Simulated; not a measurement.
Input (B3LYP/6-31G* with LANL2DZ past Ar): The .json file joins the Basis Set Exchange's 6-31G* for atoms up to Ar and LANL2DZ past it.

Input:
```yaml
crystal:
  periodic: [false, false, false]
  atoms:
    - {symbol: Cs, position_ang: [-0.00000000, -0.00000000, -0.74712569]}
    - {symbol: Cl, position_ang: [0.00000000, 0.00000000, 2.41717137]}
basis:
  gaussian:
    orbitals: 6-31Gs+LANL2DZ.json
hamiltonian:
  xc: {name: B3LYP}
phonons: {temperatures: {t_min: 298.15, t_max: 298.15, t_step: 100}}
```

Output:

```
Functional definition: B3LYP
integrals: 0.02 GiB planned
395 factors; integrals over basis functions are off by at most 1.7e-4 eV
mean field: 0.09 GiB planned
mean field evaluation 1: about -13063.7731 eV, gradient 2.2e1 eV
mean field evaluation 2: about -13048.6151 eV, gradient 6.3e1 eV
mean field evaluation 4: about -13065.4311 eV, gradient 6.9e-1 eV
mean field evaluation 8: about -13065.4339 eV, gradient 1.4e-3 eV
mean field -13065.43392893 eV, -480.1458408188 hartree, gradient 6.1e-5 eV, S^2 0.000000; 0 other end points of the search recorded, 0 dependent functions left out
the calculation of the forces begins
reference -13065.43418418 eV, -480.1458501992 hartree; 13, 13 occupied and 18, 18 virtual orbitals, 395 factors
these checks for a lower state are left out or cut short: stability, starts, cluster_reference, orbital_swaps, neighbouring_geometries, increment
integrals: 0.02 GiB planned
395 factors; integrals over basis functions are off by at most 1.7e-4 eV
mean field: 0.09 GiB planned
mean field evaluation 16: about -13065.4339 eV, gradient 1.1e-6 eV
mean field -13065.43392892 eV, -480.1458408188 hartree, gradient 4.7e-7 eV, S^2 0.000000; 0 other end points of the search recorded, 0 dependent functions left out
the calculation of the forces begins
reference -13065.43418418 eV, -480.1458501991 hartree; 13, 13 occupied and 18, 18 virtual orbitals, 395 factors
these checks for a lower state are left out or cut short: stability, starts, cluster_reference, orbital_swaps, neighbouring_geometries, increment
integrals: 0.02 GiB planned
395 factors; integrals over basis functions are off by at most 1.7e-4 eV
mean field: 0.09 GiB planned
mean field -13065.43392892 eV, -480.1458408188 hartree, gradient 4.7e-7 eV, S^2 0.000000; 0 other end points of the search recorded, 0 dependent functions left out
the calculation of the forces begins
reference -13065.43418418 eV, -480.1458501991 hartree; 13, 13 occupied and 18, 18 virtual orbitals, 395 factors
these checks for a lower state are left out or cut short: stability, starts, cluster_reference, orbital_swaps, neighbouring_geometries, increment
integrals: 0.02 GiB planned
395 factors; integrals over basis functions are off by at most 1.7e-4 eV
mean field: 0.09 GiB planned
mean field -13065.43392892 eV, -480.1458408188 hartree, gradient 4.7e-7 eV, S^2 0.000000; 0 other end points of the search recorded, 0 dependent functions left out
the calculation of the forces begins
reference -13065.43418418 eV, -480.1458501991 hartree; 13, 13 occupied and 18, 18 virtual orbitals, 395 factors
these checks for a lower state are left out or cut short: stability, starts, cluster_reference, orbital_swaps, neighbouring_geometries, increment
integrals: 0.02 GiB planned
395 factors; integrals over basis functions are off by at most 1.7e-4 eV
mean field: 0.09 GiB planned
mean field evaluation 32: about -13065.4339 eV, gradient 6.5e-6 eV
mean field -13065.43392892 eV, -480.1458408188 hartree, gradient 4.7e-7 eV, S^2 0.000000; 0 other end points of the search recorded, 0 dependent functions left out
the calculation of the forces begins
reference -13065.43418418 eV, -480.1458501991 hartree; 13, 13 occupied and 18, 18 virtual orbitals, 395 factors
these checks for a lower state are left out or cut short: stability, starts, cluster_reference, orbital_swaps, neighbouring_geometries, increment
integrals: 0.02 GiB planned
395 factors; integrals over basis functions are off by at most 1.7e-4 eV
mean field: 0.09 GiB planned
mean field -13065.43392270 eV, -480.1458405900 hartree, gradient 1.1e-6 eV, S^2 0.000000; 0 other end points of the search recorded, 0 dependent functions left out
the calculation of the forces begins
reference -13065.43417780 eV, -480.1458499647 hartree; 13, 13 occupied and 18, 18 virtual orbitals, 395 factors
these checks for a lower state are left out or cut short: stability, starts, cluster_reference, orbital_swaps, neighbouring_geometries, increment
integrals: 0.02 GiB planned
395 factors; integrals over basis functions are off by at most 1.7e-4 eV
mean field: 0.09 GiB planned
mean field -13065.43391304 eV, -480.1458402349 hartree, gradient 1.1e-6 eV, S^2 0.000000; 0 other end points of the search recorded, 0 dependent functions left out
the calculation of the forces begins
reference -13065.43416844 eV, -480.1458496209 hartree; 13, 13 occupied and 18, 18 virtual orbitals, 395 factors
these checks for a lower state are left out or cut short: stability, starts, cluster_reference, orbital_swaps, neighbouring_geometries, increment
integrals: 0.02 GiB planned
395 factors; integrals over basis functions are off by at most 1.7e-4 eV
mean field: 0.09 GiB planned
mean field -13065.43392892 eV, -480.1458408188 hartree, gradient 4.7e-7 eV, S^2 0.000000; 0 other end points of the search recorded, 0 dependent functions left out
the calculation of the forces begins
reference -13065.43418418 eV, -480.1458501991 hartree; 13, 13 occupied and 18, 18 virtual orbitals, 395 factors
these checks for a lower state are left out or cut short: stability, starts, cluster_reference, orbital_swaps, neighbouring_geometries, increment
integrals: 0.02 GiB planned
395 factors; integrals over basis functions are off by at most 1.7e-4 eV
mean field: 0.09 GiB planned
mean field -13065.43392892 eV, -480.1458408188 hartree, gradient 4.7e-7 eV, S^2 0.000000; 0 other end points of the search recorded, 0 dependent functions left out
the calculation of the forces begins
reference -13065.43418418 eV, -480.1458501991 hartree; 13, 13 occupied and 18, 18 virtual orbitals, 395 factors
these checks for a lower state are left out or cut short: stability, starts, cluster_reference, orbital_swaps, neighbouring_geometries, increment
integrals: 0.02 GiB planned
395 factors; integrals over basis functions are off by at most 1.7e-4 eV
mean field: 0.09 GiB planned
mean field -13065.43392892 eV, -480.1458408188 hartree, gradient 4.7e-7 eV, S^2 0.000000; 0 other end points of the search recorded, 0 dependent functions left out
the calculation of the forces begins
reference -13065.43418418 eV, -480.1458501991 hartree; 13, 13 occupied and 18, 18 virtual orbitals, 395 factors
these checks for a lower state are left out or cut short: stability, starts, cluster_reference, orbital_swaps, neighbouring_geometries, increment
integrals: 0.02 GiB planned
395 factors; integrals over basis functions are off by at most 1.7e-4 eV
mean field: 0.09 GiB planned
mean field evaluation 64: about -13065.4339 eV, gradient 5.6e-3 eV
mean field -13065.43392892 eV, -480.1458408188 hartree, gradient 4.7e-7 eV, S^2 0.000000; 0 other end points of the search recorded, 0 dependent functions left out
the calculation of the forces begins
reference -13065.43418418 eV, -480.1458501991 hartree; 13, 13 occupied and 18, 18 virtual orbitals, 395 factors
these checks for a lower state are left out or cut short: stability, starts, cluster_reference, orbital_swaps, neighbouring_geometries, increment
integrals: 0.02 GiB planned
395 factors; integrals over basis functions are off by at most 1.7e-4 eV
mean field: 0.09 GiB planned
mean field -13065.43391304 eV, -480.1458402349 hartree, gradient 1.1e-6 eV, S^2 0.000000; 0 other end points of the search recorded, 0 dependent functions left out
the calculation of the forces begins
reference -13065.43416844 eV, -480.1458496209 hartree; 13, 13 occupied and 18, 18 virtual orbitals, 395 factors
these checks for a lower state are left out or cut short: stability, starts, cluster_reference, orbital_swaps, neighbouring_geometries, increment
integrals: 0.02 GiB planned
395 factors; integrals over basis functions are off by at most 1.7e-4 eV
mean field: 0.09 GiB planned
mean field -13065.43392270 eV, -480.1458405900 hartree, gradient 1.1e-6 eV, S^2 0.000000; 0 other end points of the search recorded, 0 dependent functions left out
the calculation of the forces begins
reference -13065.43417780 eV, -480.1458499647 hartree; 13, 13 occupied and 18, 18 virtual orbitals, 395 factors
Total energy: -13065.43418418 eV, -480.1458501992 hartree
Atom 0 at    -0.000000    -0.000000    -0.747126 Å, force    -0.000000    -0.000000     0.001946 eV/Å
Atom 1 at     0.000000     0.000000     2.417171 Å, force    -0.000000     0.000000    -0.001946 eV/Å
Dipole moment:     0.000000     0.000000    -2.767209 e Å
Vibrations: 185.43 cm⁻¹, zero-point energy 0.011495 eV
```

The blocks after the first are displaced geometries, from whose forces the wavenumbers follow.
